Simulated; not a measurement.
GeI$_{2}$, charge -1, doublet, at a GFN2-xTB geometry (a state made from the parent by changing its charge; the spin is typed, not shown lowest) (core potentials on I) (a gas-phase anion, which may not be bound at this level); B3LYP/def2-SVP.

A correct input:

Here is a job for the program.
Input:
```yaml
crystal:
  periodic: [false, false, false]
  atoms:
    - {symbol: Ge, position_ang: [0.00262673, -0.01192623, 1.28932309]}
    - {symbol: I, position_ang: [1.10279430, -1.88448564, -0.40894272]}
    - {symbol: I, position_ang: [-1.10438024, 1.89168638, -0.36951650]}
basis:
  gaussian:
    orbitals: def2-SVP
hamiltonian:
  xc: b3lyp
total_charge: -1
magnetization: {spin_polarized: true, initial_magnetization: 1}
```

It converges to -2672.52540 Eh.

Edit:
```diff
 crystal:
-  periodic: [false, false, false]
   atoms:
```

Task: Predict the outcome of the edited job.

Result: periodic was left out. The program stops before any SCF cycle: `Error: YAML parse error: error: line 2 column 3: crystal: missing field 'lattice' (a structure is typed as 'lattice' and 'atoms', a molecule's as 'atoms' in Å alone, or read from a run's directory, 'checkpoint')`.

Edit:
Input:
```diff
   gaussian:
-    orbitals: def2-SVP
+  orbitals: def2-SVP
 hamiltonian:
```

Task: Predict the outcome of the edited job.

Result: The block under gaussian lost its indent. The program stops before any SCF cycle: `Error: YAML parse error: error: line 8 column 11: 'gaussian:' is empty; name the basis at 'orbitals', or remove the key`.

Edit:
```diff
 magnetization: {spin_polarized: true, initial_magnetization: 1}
+accuracy: tight
```

Task: What happens when this is run?

Result: accuracy has a value that isn't offered. The program stops before any SCF cycle: `Error: YAML parse error: error: line 14 column 1: unknown variant 'tight', expected one of low, medium, high`.

Edit:
```diff
 total_charge: -1
-magnetization: {spin_polarized: true, initial_magnetization: 1}
+magnetization: {spin_polarized: true, initial_magnetization: 3}
```

Task: What happens when this is run?

Result: 3 unpaired electrons were typed, another state of the same parity. The run ends without an error, but with the wrong result: -2672.39471 Eh against -2672.52540 Eh for the correct input (82.0 kcal/mol). Signs: <S^2> 3.75 in place of 0.75.
